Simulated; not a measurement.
Results at the PBE0-D4/def2-TZVP geometry: LUMO energy (B3LYP/def2-TZVPP) -0.38 eV; HOMO–LUMO gap (PBE0/def2-TZVPP) 8.29 eV; HOMO–LUMO gap (B3LYP/def2-TZVPP) 7.80 eV.

Each molecule was computed in one conformer, which needn't be the lowest.

Problem. Which molecule gave them?
A. `O[SiH2]C[SiH2]Cl`
B. `CO[SiH2][SiH2]Cl`
C. `[OH][GeH2][C]#C[SiH](O)F`
D. `CO[SiH2]S[SiH3]`

Solution. A. The others give `CO[SiH2]S[SiH3]`: -0.25, 7.57, 7.13; `CO[SiH2][SiH2]Cl`: -0.95, 7.25, 6.89; `[OH][GeH2][C]#C[SiH](O)F`: -1.43, 7.30, 6.85.

B3LYP here is the variant with VWN-RPA as its local correlation; programs differ in this.

Wall-clock times of runs on species here: PBE0-D4/def2-TZVP vibrational analysis (2 runs), 3.2 to 3.7 min each. They ran on 4 threads of Arm Neoverse V1 (where recorded). Some shared hosts; development build.
